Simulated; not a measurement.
Relaxed structures of CH$_{4}$BClSi, singlet (PBE0-D4/def2-TZVP; forces vanish, vibrations not checked; lower isomers may exist, and structures with a doubtful reference or unclear bonds are left out; Å). Computed with an electronic-structure code (basis: def2-TZVPP); correlated methods freeze the cores.

(1) Rank them by CCSD(T) energy, lowest first, and give each one's height above the lowest. Links in brackets join atoms within 1.22 times the sum of their covalent radii (1.1 for two metals). (To be estimated.)
A.
CH₄BClSi ([BH2][Si]([CH2])[Cl])
```
8
angstrom
B -0.4153 1.5948 -0.4259
C 0.5742 -1.2314 0.7318
Si -0.2677 -0.3609 -0.4784
Cl -1.1389 -1.3931 -2.0138
H -0.9938 2.2301 -1.2507
H 0.1146 2.1389 0.4950
H 1.0310 -0.6671 1.5391
H 0.7001 -2.3066 0.7756
```
B.
CH₄BClSi ([BH2][C]([SiH2])[Cl])
```
8
angstrom
B -0.3627 1.2873 -0.3866
C -0.3107 -0.2112 -0.5228
Si 0.5557 -1.0256 0.7317
Cl -1.0570 -1.0661 -1.8340
H -0.9250 1.9826 -1.1797
H 0.1876 1.7782 0.5604
H 1.1712 -0.2523 1.8248
H 0.7410 -2.4929 0.8061
```
C.
a complex of CH₃BSi ([BH][C][SiH2]) + HCl
```
8
angstrom
B -1.0135 0.8683 -1.0969
C -0.2336 0.2668 -0.1699
Si 0.5712 -0.8167 0.8320
Cl 1.1878 2.9592 1.1464
H -1.6698 1.4411 -1.8833
H 0.5398 1.9975 0.5205
H 1.5409 -0.4110 1.8719
H 0.3901 -2.2851 0.7736
```

The T1 diagnostic stays at or below 0.017. The restricted Hartree–Fock reference is unstable towards an unrestricted one at one or more of these structures.

Results:

(1) By the calculation: A (0.00 kcal/mol), B (25.28 kcal/mol), C (45.83 kcal/mol). Heights count from the lowest.

For scale, one of the runs: CCSD(T)/def2-TZVPP, 202 basis functions, launched by `dft run in.yaml --threads 2 --pin off --events-out ev --progress --plain --max-ram 4352MiB`. Hardware: 2 CPU threads of an Arm Neoverse V1, shared host. Wall time 70 s; peak host memory 2.3 GiB.
